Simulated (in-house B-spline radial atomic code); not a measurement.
Radial electron density of Rf+, [Rn] 5f14 6d1 7s2. All numbers are computed (scalar-relativistic (X2C) Hartree-Fock, spin-polarised, averaged over the determinants with the given up and down occupations; Fermi nucleus of rms radius 5.95324 fm) with a B-spline radial code for spherical atoms, not measured.

One-electron X2C: radii and densities carry no picture-change correction, so inner-shell <1/r> comes out high (for 1s by about 2 % at Z = 33, 5 % at 54, 10 % at 75, 30 % at 118) and <r> low.

Columns: r (bohr), 4πr²n(r) (electrons per bohr), bar.

```
0.000192     14.3 ###
0.000243    18.72 ####
0.000307    24.12 #####
0.000387    30.68 ######
0.000489    38.77 ########
0.000618    48.56 ##########
0.000781    60.24 ############
0.000986    73.88 ###############
 0.00125    89.78 ###################
 0.00157    106.7 ######################
 0.00199    125.3 ##########################
 0.00251    143.2 ##############################
 0.00317    159.3 #################################
   0.004    170.9 ###################################
 0.00505    175.8 ####################################
 0.00638    172.4 ####################################
 0.00806      161 #################################
  0.0102    145.9 ##############################
  0.0129    135.5 ############################
  0.0162    138.9 #############################
  0.0205    160.9 #################################
  0.0259    192.7 ########################################
  0.0327    212.7 ############################################
  0.0413    203.3 ##########################################
  0.0522    175.2 ####################################
  0.0659    167.4 ###################################
  0.0833    194.2 ########################################
   0.105    208.1 ###########################################
   0.133    170.9 ###################################
   0.168    136.6 ############################
   0.212    151.6 ###############################
   0.268    151.5 ###############################
   0.338     99.3 #####################
   0.427    61.15 #############
   0.539    59.47 ############
   0.681     53.1 ###########
    0.86    36.42 ########
    1.09    22.85 #####
    1.37    13.53 ###
    1.73    6.606 #
    2.19    2.907 #
    2.76    1.532 
    3.49   0.8494 
    4.41   0.3533 
    5.57  0.08977 
    7.03  0.01216 
    8.88 0.0007379 
    11.2 1.699e-05
```

On this grid the curve has 4 maxima, near 0.00505, 0.0327, 0.105, 0.212 bohr.

The 6d up radial function P(r) = rR(r), positive near the nucleus:

| r (bohr) | P |
| --- | --- |
| 0.00505 | 0.001009 |
| 0.00806 | 0.003197 |
| 0.0129 | 0.00979 |
| 0.0205 | 0.02723 |
| 0.0327 | 0.06622 |
| 0.0522 | 0.1248 |
| 0.0833 | 0.14 |
| 0.133 | -0.005402 |
| 0.212 | -0.1971 |
| 0.338 | -0.007098 |
| 0.539 | 0.3085 |
| 0.86 | -0.02413 |
| 1.37 | -0.574 |
| 2.19 | -0.6778 |
| 3.49 | -0.398 |
| 5.57 | -0.1087 |
| 8.88 | -0.009172 |

Cost: a run of the calculation behind this took 0.82 s (wall time) on one thread (processor not recorded).
